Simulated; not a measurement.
`BOC[SiH2]Br` + HCl → `Cl[SiH2]Br` + `BOC`  (ligand exchange at the Si–C bond)

Calculated with an electronic-structure code (gas phase, PBE0-D4/def2-TZVP geometries, no zero-point term in ΔE). CCSD(T)/CBS is the MP2 limit (def2-TZVPP, def2-QZVPP) plus CCSD(T) − MP2 in def2-TZVPP, frozen cores. This one scheme is used for every species. Functionals use def2-TZVPP. B3LYP here is the variant with VWN-RPA as its local correlation; programs differ in this. For Br outer-core shells are correlated without core-valence functions, which leaves a few kJ/mol of doubt a bond. Scalar relativity is left out up to krypton. Each species was taken in one conformer, which may not be the lowest.

| level | ΔE (kcal/mol) | difference from CCSD(T)/CBS |
| --- | --- | --- |
| r2SCAN-D4 | -26.1 | -0.7 |
| B3LYP-D4 | -25.4 | 0.0 |
| ωB97M-V | -25.6 | -0.2 |
| PBE | -25.8 | -0.4 |
| r2SCAN | -26.5 | -1.1 |
| PBE0 | -26.4 | -1.0 |
| B3LYP | -27.2 | -1.8 |
| MP2/def2-TZVPP | -26.0 | -0.6 |
| SCS-MP2/def2-TZVPP | -26.2 | -0.8 |
| CCSD/def2-TZVPP | -25.0 | 0.4 |
| CCSD(T)/def2-TZVPP | -24.6 | 0.8 |
| HF/def2-QZVPP | -29.3 | -3.9 |
| SCS-MP2/def2-QZVPP | -26.7 | -1.3 |
| HF/CBS(def2) | -29.3 | -3.9 |
| MP2/CBS(def2) | -26.8 | -1.4 |
| CCSD/CBS(def2) | -25.9 | -0.5 |
| CCSD(T)/CBS | -25.4 | 0 |

Largest T1 diagnostic among the species: 0.014.

The D4 term adds +1.8 kcal/mol with B3LYP and +1.1 kcal/mol with PBE0; it sums over pairs of atoms, weighted by their polarisabilities, and B3LYP, whose exchange is more repulsive, gets the larger term. In def2-TZVPP, CCSD(T) changes the Hartree–Fock value by +4.5 kcal/mol (the triples alone add +0.4 kcal/mol) and MP2 changes it by +3.2 kcal/mol.

CCSD(T)/CBS has its own doubt, a few kJ/mol and more with outer-core shells, so smaller differences from it don't rank the levels.

Wall times of runs on species here (2 to 11 atoms): CCSD(T)/def2-QZVPP single point, 0.95 s on 2 threads; r2SCAN-D4/def2-TZVPP single point (4 runs), 0.6 to 3.9 s each on 2 to 4 threads; PBE0-D4/def2-TZVP relaxation (4 runs), 0.65 to 20 s each on 2 to 4 threads; PBE0-D4/def2-TZVP vibrational analysis (3 runs), 1.5 to 38 s each on 2 to 4 threads. They ran on AMD EPYC 9R45 or Arm Neoverse V1 (where recorded). Some hosts were shared with other jobs. The program was a development build.
